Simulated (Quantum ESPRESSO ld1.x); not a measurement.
Results of a calculation; reference values are marked as such.
ld1.x (Quantum ESPRESSO 7.5) input

```
 &input
    zed=91.0,
    iswitch=1,
    rel=0,
    dft='PBE',
    config='[Xe] 4f14 5d10 5f1 6s1.75 6p6 7s0.25',
    verbosity='high',
    prefix='ld1',
    max_out_wfc=37,
    file_charge='ld1.rho',
 /
```

Command: `OMP_NUM_THREADS=1 ld1.x < ld1.in > ld1.out`

It prints (banner and zero overlaps left out):

```
     Program LD1 v.7.5 starts

     --------------------------- All-electron run ----------------------------

     atomic number is 91.00
     dft =PBE   lsd =0 sic =0 latt =0  beta=0.20 tr2=1.0E-14
     Exchange-correlation= PBE
                           (   1   4   3   4   0   0   0)
     mesh =2015 r(mesh) =  99.59784 a.u. xmin = -7.00 dx = 0.00800
     1 Ry =  13.60569312 eV

     n l     nl                  e(Ry)          e(Ha)          e(eV)
     1 0     1S 1( 2.00)   -7219.991516584   -3609.995758292 -98232.9889253
     2 0     2S 1( 2.00)   -1251.307024765    -625.653512383 -17024.8993816
     2 1     2P 1( 6.00)   -1210.180880477    -605.090440238 -16465.3496831
     3 0     3S 1( 2.00)    -316.065373092    -158.032686546  -4300.2884731
     3 1     3P 1( 6.00)    -296.015911354    -148.007955677  -4027.5016494
     4 0     4S 1( 2.00)     -81.213509523     -40.606754761  -1104.9660880
     4 1     4P 1( 6.00)     -72.008896555     -36.004448278   -979.7309487
     3 2     3D 1(10.00)    -258.568077150    -129.284038575  -3517.9979091
     5 0     5S 1( 2.00)     -19.886764606      -9.943382303   -270.5732164
     5 1     5P 1( 6.00)     -16.361193869      -8.180596935   -222.6053829
     4 2     4D 1(10.00)     -54.867873176     -27.433936588   -746.5154447
     4 3     4F 1(14.00)     -31.179744724     -15.589872362   -424.2220384
     5 2     5D 1(10.00)     -10.223771905      -5.111885952   -139.1015031
     5 3     5F 1( 1.00)      -3.384035072      -1.692017536    -46.0421427
     6 0     6S 1( 1.75)      -5.181584293      -2.590792147    -70.4990458
     6 1     6P 1( 6.00)      -4.130862947      -2.065431473    -56.2032536
     7 0     7S 1( 0.25)      -2.026476492      -1.013238246    -27.5716173

     final scf error:  6.5E-15 reached in  23 iterations

     Etot =  -50016.258387 Ry,  -25008.129194 Ha, -680505.862775 eV

     Ekin =   50006.220609 Ry,   25003.110304 Ha,  680369.291841 eV
     Encl = -118397.343585 Ry,  -59198.671792 Ha,-1610877.923392 eV
     Eh   =   19227.000134 Ry,    9613.500067 Ha,  261596.663499 eV
     Exc  =    -852.135545 Ry,    -426.067772 Ha,  -11593.894723 eV
```

Run on one thread of a shared host, so times are rough (Intel(R) Xeon(R) Processor @ 2.60GHz): 0.63 s of CPU time, 0.68 s wall, 23 iterations on 2015 mesh points.
